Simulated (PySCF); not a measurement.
Screening by computed properties: pick the candidate that meets the target.

Species are written as SMILES; each is one conformer at its optimised geometry, gas phase, non-relativistic unless stated. Electronic properties by PySCF.

Dipoles, sizes and rotational constants follow the conformer. The torsions of the flexible species, by atom-mapped SMILES:
- `[F:1][SiH2:2][N:3]([CH:4]=[C:5]1[CH2:6][CH2:7]1)[SiH2:8][SiH3:9]`: F1–Si2–N3–C4 -179°, Si2–N3–C4–C5 -8°, Si2–N3–Si8–Si9 68°
- `[CH3:1][NH:2][CH2:3][C@@H:4]([SiH3:5])[Si@H:6]([F:7])[NH:8][SiH3:9]`: C1–N2–C3–C4 178°, N2–C3–C4–Si5 171°, C3–C4–Si6–F7 171°, C4–Si6–N8–Si9 169°
- `[O:1]=[C:2]([CH2:3][SiH2:4][OH:5])[N:6]([SiH3:7])[SiH3:8]`: O1–C2–C3–Si4 16°, C2–C3–Si4–O5 -59°, O1–C2–N6–Si7 -1°, H–O5–Si4–C3 52°
- `[CH3:1][C@@H:2]([C:3]#[N:4])[CH2:5][SiH2:6][SiH2:7][SiH2:8][F:9]`: C1–C2–C5–Si6 173°, C2–C5–Si6–Si7 173°, C5–Si6–Si7–Si8 -170°, Si6–Si7–Si8–F9 -30°
- `[CH3:1][N:2]([CH2:3][SiH3:4])[Si@H:5]([F:6])[C:7]#[C:8][SiH3:9]`: C1–N2–C3–Si4 66°, C1–N2–Si5–F6 165°

Problem. Wanted: HOMO energy below -7.6 eV (PBE0/pcSseg-1) and smallest rotational constant below 0.4 GHz (GFN2-xTB), at GFN2-xTB geometries. Which candidate meets both?
A. `O=C(C[SiH2]O)N([SiH3])[SiH3]`
B. `N#C[C@@H](C[SiH2][SiH2][SiH2]F)C`
C. `F[SiH2]N(C=C1CC1)[SiH2][SiH3]`
D. `CNC[C@@H]([SiH3])[Si@H](F)N[SiH3]`

Solution. B. Computed values:
```csv
species,HOMO energy,smallest rotational constant
N#C[C@@H](C[SiH2][SiH2][SiH2]F)C,-8.41 eV,0.309 GHz
O=C(C[SiH2]O)N([SiH3])[SiH3],-8.20 eV,0.546 GHz
CNC[C@@H]([SiH3])[Si@H](F)N[SiH3],-7.09 eV,0.425 GHz
F[SiH2]N(C=C1CC1)[SiH2][SiH3],-6.17 eV,0.479 GHz
```

Problem. Wanted: HOMO–LUMO gap below 5.7 eV (PBE0/pcSseg-1) and dipole moment below 3 D (PBE0/pcSseg-1), at GFN2-xTB geometries. Which candidate meets both?
A. `F[SiH2]N(C=C1CC1)[SiH2][SiH3]`
B. `F[Si@H](C#C[SiH3])N(C[SiH3])C`
C. `CNC[C@@H]([SiH3])[Si@H](F)N[SiH3]`
D. `C[C@@H](C#N)C[SiH2][SiH2][SiH2]F`
E. `O=C(C[SiH2]O)N([SiH3])[SiH3]`

Solution. B. Computed values:
| species | HOMO–LUMO gap | dipole moment |
| --- | --- | --- |
| F[Si@H](C#C[SiH3])N(C[SiH3])C | 5.59 eV | 2.14 D |
| F[SiH2]N(C=C1CC1)[SiH2][SiH3] | 5.75 eV | 1.56 D |
| C[C@@H](C#N)C[SiH2][SiH2][SiH2]F | 7.37 eV | 4.45 D |
| CNC[C@@H]([SiH3])[Si@H](F)N[SiH3] | 7.62 eV | 3.83 D |
| O=C(C[SiH2]O)N([SiH3])[SiH3] | 7.80 eV | 3.22 D |

Cost: 5 timed runs behind this (PBE0/pcSseg-1 NMR shielding; inputs of 19 to 24 atoms) took 46 s to 4.4 min of wall time each (median 97 s), on one thread of various Arm Neoverse and Intel Xeon processors. The hosts were shared with other jobs, which can slow a run.
